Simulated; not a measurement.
The helium ion He+, configuration 1s0.5 2s0.5 (fractional occupations, a model configuration). Calculated with a radial shooting solver on a logarithmic mesh with Libxc functionals: Dirac Kohn-Sham, PBEsol, spin-unpolarised, spherical densities, point nucleus.

Radial electron density D(r) = 4 pi r^2 rho(r):

r (bohr),D(r) (e/bohr)
0.04491,0.03082
0.04943,0.03667
0.05441,0.04354
0.0599,0.05159
0.06593,0.06100
0.07258,0.07195
0.07989,0.08462
0.08794,0.09923
0.0968,0.1160
0.1066,0.1350
0.1182,0.1585
0.1301,0.1830
0.1433,0.2101
0.1577,0.2400
0.1736,0.2725
0.1911,0.3073
0.2103,0.3440
0.2315,0.3820
0.2548,0.4204
0.2805,0.4581
0.3088,0.4938
0.3426,0.5284
0.3771,0.5546
0.4151,0.5736
0.457,0.5835
0.503,0.5829
0.5537,0.5708
0.6095,0.5467
0.6709,0.5110
0.7385,0.4652
0.8129,0.4115
0.902,0.3485
0.9929,0.2899
1.093,0.2352
1.203,0.1881
1.324,0.1517
1.458,0.1277
1.605,0.1166
1.766,0.1175
1.944,0.1279
2.14,0.1433
2.356,0.1591
2.614,0.1718
2.877,0.1752
3.167,0.1686
3.486,0.1518
3.838,0.1272
4.224,0.09886
4.65,0.07112
5.119,0.04721
5.634,0.02877
6.202,0.01597
6.882,0.007504
7.575,0.003318
8.338,0.001295
9.179,0.0004415
10.1,0.0001301

D(r) has 2 maxima, at r = 0.476, 2.83 bohr, and minima at 1.67 bohr, inside which lie 0.52 electrons.

Cost: the calculation behind this took 0.03 s (wall time) on one thread (processor not recorded).
